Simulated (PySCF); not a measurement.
The vertical singlet excitations below were computed for one of the candidates. Computed with TDDFT B3LYP/def2-SVPD, vertical, gas phase, core orbitals frozen in the response in PySCF. Geometries: PBE0-D3(BJ)/def2-SVP, one conformer each. Relativistic effects are left out although some hold elements past zinc.

| state | λ (nm) | f |
| --- | --- | --- |
| S1 | 190.9 | 0.021 |
| S2 | 182.6 | 0.018 |
| S3 | 179.5 | 0.082 |
| S4 | 172.8 | 0.030 |
| S5 | 169.7 | 0.086 |
| S6 | 162.5 | 0.064 |
| S7 | 161.1 | 0.102 |
| S8 | 158.6 | 0.010 |
| S9 | 156.7 | 0.030 |
| S10 | 154.7 | 0.0039 |

Triplets computed (Tamm–Dancoff): 5.83, 6.30, 6.60, 6.94 eV.

Problem. Which candidate is it? All have the formula C4H9FGe.
A. `F[C@H]1C[CH2][GeH2][CH2]1`
B. `C[C@@H]1[GeH2][CH2][C@@H]1F`
C. `[CH3][Ge@H]1[CH2][C@H](F)[CH2]1`
D. `F[C@@H]1CC[CH2][GeH2]1`
E. `[CH3][Ge@H]1[CH2][C@@H](F)[CH2]1`

Solution. B. Its S1, at 6.49 eV, is the lowest among the candidates; the nearest of the others has S1 at 6.82 eV. S1 is HOMO→LUMO (80%), HOMO-1→LUMO (16%). Löwdin shares by element: HOMO carbon 49% or more, germanium 22% (atoms not listed hold the other 29%); LUMO germanium 35%, hydrogen 20% or more, carbon 11% or more (atoms not listed hold the other 34%). At the same level the other candidates give, for their lowest levels:
- `[CH3][Ge@H]1[CH2][C@@H](F)[CH2]1`: 180 nm (f 0.010); 175 nm (f 0.011); 174 nm (f 0.005); 171 nm (f 0.113); 168 nm (f 0.007); T1 6.39 eV; HOMO -7.61, LUMO 0.29 eV
- `[CH3][Ge@H]1[CH2][C@H](F)[CH2]1`: 179 nm (f 0.008); 175 nm (f 0.020); 174 nm (f 0.000); 171 nm (f 0.033); 170 nm (f 0.116 summed over 2 states); T1 6.45 eV; HOMO -7.62, LUMO 0.27 eV
- `F[C@H]1C[CH2][GeH2][CH2]1`: 175 nm (f 0.001); 166 nm (f 0.044); 162 nm (f 0.095); 159 nm (f 0.009); 156 nm (f 0.121); T1 6.85 eV; HOMO -7.86, LUMO 0.13 eV
- `F[C@@H]1CC[CH2][GeH2]1`: 182 nm (f 0.004); 175 nm (f 0.065); 170 nm (f 0.004); 163 nm (f 0.002); 163 nm (f 0.093); T1 6.48 eV; HOMO -7.55, LUMO 0.16 eV

Without π bonds the low states are Rydberg-like; a valence basis with one diffuse set may place them up to an eV too high.

Run times: 5 timed runs behind this (TDDFT B3LYP/def2-SVPD; inputs of 15 atoms) took 2.2 to 6.6 min of wall time each (median 2.6 min), on one thread of various Arm Neoverse processors. The hosts were shared with other jobs, which can slow a run.
